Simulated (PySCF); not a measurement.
PySCF calculation with shielding tensors at PBE0/pcSseg-1 (GIAO) and coordinates at the GFN2-xTB level; gas phase, no relativistic terms, one conformer, rapidly exchanging positions averaged.

Shifts are taken against calculated references (same method and geometry level): TMS for 1H and 13C. Shifts are as computed. Against solution values, carbons near 30 ppm lie about +3 ppm off and those near 130 ppm about +5 ppm; carbons on Cl a further +6 ppm. Of 1211 compounds with measured shifts, 218 miss one by over three times the rms of a fit or turn the order of signals round; such compounds aren't used in these exercises. Carbons bonded to Cl come out too deshielded.

Q: Order these molecules by the shift of their most deshielded carbon-bound hydrogen, lowest δ first.
A. [SiH3]O[SiH2]O[SiH2]CCl
B. N#C[C@@H]1C[C@H]2CC[C@@H]1[C@@H](F)C2
C. FC(F)(F)O[C@H]1OCC12COC2
D. COC(=O)CCC(=O)C(F)(F)F
E. CC=[P@]1(C)C=CC(OC)=C1

A: A (3.27 ppm, hydrogen on an sp3 CH2 bonded to Cl and Si), D (3.91 ppm, hydrogen on a methyl carbon bonded to O), B (4.95 ppm, hydrogen on an sp3 CH bonded to F), C (5.99 ppm, hydrogen on an sp3 carbon bearing two oxygens), E (6.78 ppm, hydrogen on an alkene CH).

Q: Order these molecules by the shift of their most shielded carbon-bound hydrogen, lowest δ first.
A. [SiH3]O[SiH2]O[SiH2]CCl
B. C=CP(=O)(C(=C)C)C(=C)C
C. FC(F)(F)O[C@H]1OCC12COC2
D. CC=[P@]1(C)C=CC(OC)=C1
E. N#C[C@@H]1C[C@H]2CC[C@@H]1[C@@H](F)C2
F. COC(=O)CCC(=O)C(F)(F)F

A: E (1.24 ppm, hydrogen on an sp3 CH2 in a ring), D (1.64 ppm, hydrogen on a methyl carbon bonded to P), B (2.00 ppm, hydrogen on an allylic methyl carbon), F (2.73 ppm, hydrogen on an sp3 CH2 α to a carbonyl), A (3.27 ppm, hydrogen on an sp3 CH2 bonded to Cl and Si), C (4.66 ppm, hydrogen on an sp3 CH2 bonded to O).

Q: How many 13C and 1H signals does each give (equivalence by symmetry and fast rotation, but not about amide C–N or C=N bonds)? `COC(=O)CCC(=O)C(F)(F)F`, `C=CP(=O)(C(=C)C)C(=C)C`, `CC=[P@]1(C)C=CC(OC)=C1`, `C=C[P@@](=O)(C#CC)C(C)C`, `FC(F)(F)O[C@H]1OCC12COC2`, `N#C[C@@H]1C[C@H]2CC[C@@H]1[C@@H](F)C2`, `[SiH3]O[SiH2]O[SiH2]CCl`

A: COC(=O)CCC(=O)C(F)(F)F: 6 C, 3 H; C=CP(=O)(C(=C)C)C(=C)C: 5 C, 6 H; CC=[P@]1(C)C=CC(OC)=C1: 8 C, 7 H; C=C[P@@](=O)(C#CC)C(C)C: 8 C, 7 H; FC(F)(F)O[C@H]1OCC12COC2: 6 C, 7 H; N#C[C@@H]1C[C@H]2CC[C@@H]1[C@@H](F)C2: 9 C, 12 H; [SiH3]O[SiH2]O[SiH2]CCl: 1 C, 4 H.

Run times: 7 timed runs behind this (PBE0/pcSseg-1 NMR shielding; inputs of 16 to 23 atoms) needed 43 to 64 s of wall time each (median 58 s), on one thread of various Arm Neoverse processors (where recorded). Some hosts were shared with other jobs, which can slow a run.
